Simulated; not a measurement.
C₄H₁₂Br₂N₂Ti⁺, that is TiBr2(NMe2)2 with one electron fewer. The state is a doublet with charge 1. Geometry PBE0-D4/def2-SVP, that of the neutral singlet; atoms count from 1.

```xyz
21

Ti   -0.7532    0.9479   -0.1325
Br   -2.1226    1.8616    1.5925
Br   -1.1841    1.9272   -2.2761
N    -1.1040   -0.8569   -0.2461
C    -2.4697   -1.1411   -0.6229
C    -0.2875   -2.0157   -0.0148
H    -2.5156   -1.7073   -1.5719
H    -3.0375   -0.2072   -0.7733
H    -2.9902   -1.7215    0.1614
H     0.7276   -1.7186    0.2810
H    -0.7089   -2.6442    0.7928
H    -0.2179   -2.6479   -0.9209
N     1.0290    1.0602    0.3109
C     1.6260    1.4653    1.5591
C     1.9670    0.7347   -0.7399
H     2.2662    0.6623    1.9701
H     0.8493    1.7014    2.2995
H     2.2589    2.3621    1.4241
H     1.4372    0.4237   -1.6543
H     2.5941    1.6062   -1.0032
H     2.6358   -0.0920   -0.4354
```

Question: Estimate the Mulliken populations from the PBE0/def2-TZVP orbitals of the program.

Answer: 
```json
{"atom": "Ti1", "charge (e)": "0.85", "spin (α − β)": "-0.12", "d electrons": "2.36"}
{"atom": "Br2", "charge (e)": "-0.19", "spin (α − β)": "0.12", "d electrons": "–"}
{"atom": "Br3", "charge (e)": "-0.19", "spin (α − β)": "0.13", "d electrons": "–"}
{"atom": "N4", "charge (e)": "-0.12", "spin (α − β)": "0.72", "d electrons": "–"}
{"atom": "C5", "charge (e)": "-0.30", "spin (α − β)": "-0.03", "d electrons": "–"}
{"atom": "C6", "charge (e)": "-0.33", "spin (α − β)": "-0.04", "d electrons": "–"}
{"atom": "H7", "charge (e)": "0.21", "spin (α − β)": "0.05", "d electrons": "–"}
{"atom": "H8", "charge (e)": "0.20", "spin (α − β)": "0.00", "d electrons": "–"}
{"atom": "H9", "charge (e)": "0.21", "spin (α − β)": "0.05", "d electrons": "–"}
{"atom": "H10", "charge (e)": "0.18", "spin (α − β)": "0.00", "d electrons": "–"}
{"atom": "H11", "charge (e)": "0.20", "spin (α − β)": "0.05", "d electrons": "–"}
{"atom": "H12", "charge (e)": "0.20", "spin (α − β)": "0.05", "d electrons": "–"}
{"atom": "N13", "charge (e)": "-0.33", "spin (α − β)": "0.01", "d electrons": "–"}
{"atom": "C14", "charge (e)": "-0.30", "spin (α − β)": "0.00", "d electrons": "–"}
{"atom": "C15", "charge (e)": "-0.29", "spin (α − β)": "0.00", "d electrons": "–"}
{"atom": "H16", "charge (e)": "0.16", "spin (α − β)": "0.00", "d electrons": "–"}
{"atom": "H17", "charge (e)": "0.17", "spin (α − β)": "0.00", "d electrons": "–"}
{"atom": "H18", "charge (e)": "0.17", "spin (α − β)": "0.00", "d electrons": "–"}
{"atom": "H19", "charge (e)": "0.16", "spin (α − β)": "0.00", "d electrons": "–"}
{"atom": "H20", "charge (e)": "0.18", "spin (α − β)": "0.00", "d electrons": "–"}
{"atom": "H21", "charge (e)": "0.17", "spin (α − β)": "0.00", "d electrons": "–"}
```
Mulliken values and Mayer orders depend strongly on the basis.

Question: Where does the spin sit?

Answer: Summed by element: Ti -0.12, Br 0.25, N 0.73, C -0.07, H 0.20, of 1 unpaired in all. Largest on single atoms: N4 0.72, Br3 0.13, Br2 0.12.

Question: And the Mayer bond orders between bonded heavy atoms (over 0.3)?

Answer: Ti1–Br2 1.23 (2.38 Å); Ti1–Br3 1.20 (2.40 Å); Ti1–N4 0.79 (1.84 Å); Ti1–N13 1.36 (1.84 Å); N4–C5 0.94 (1.44 Å); N4–C6 1.00 (1.44 Å); N13–C14 0.94 (1.44 Å); N13–C15 0.88 (1.45 Å).
